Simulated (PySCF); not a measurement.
C₄H₄Cl₂, SMILES ClC(/C=C\Cl)=C. Heavy atoms are numbered as in [CH2:1]=[C:2]([Cl:3])/[CH:4]=[CH:5]\[Cl:6]. Hydrogens are named by the atom that carries them.

Geometry optimised at ωB97X-D3(BJ)/def2-SVP. The structure was generated by enumeration; whether it is a known compound was not checked. One conformer was computed; it need not be the lowest.

Calculation: PySCF with M06-2X/def2-TZVP.

ESP charges are fitted to the potential on shells at 1.4 to 2.0 van der Waals radii. Atomic charges (e), one atom of each kind:

```csv
atom,IAO,Löwdin,meta-Löwdin,ESP fit,Mulliken
C1 (CH2),-0.31,-0.19,-0.26,…,-0.33
C2,0.00,-0.48,0.02,0.15,0.15
Cl3,-0.03,0.40,-0.05,…,-0.07
C4 (CH),-0.17,-0.21,-0.13,-0.02,-0.19
C5 (CH),-0.16,-0.47,-0.11,…,-0.11
Cl6,0.00,0.38,-0.02,-0.01,-0.05
H on C1,0.17,0.13,0.14,0.22,0.15
H on C4,0.17,0.17,0.14,…,0.15
H on C5,0.17,0.14,0.14,0.21,0.16
```

Complete the blanks. (An estimate is asked for; the answer gives what the named calculation found.)


- C1 (CH2), ESP fit: -0.54
- Cl3, ESP fit: -0.06
- C5 (CH), ESP fit: -0.29
- H on C4, ESP fit: 0.12

Give the Mayer and Wiberg (Löwdin basis) orders of the bonds. (An estimate is asked for; the answer gives what the named calculation found.)


```tsv
bond	Mayer	Wiberg
C1–C2	1.76	2.05
C2–Cl3	1.15	1.65
C2–C4	1.02	1.27
C4–C5	1.84	2.06
C5–Cl6	1.17	1.76
```
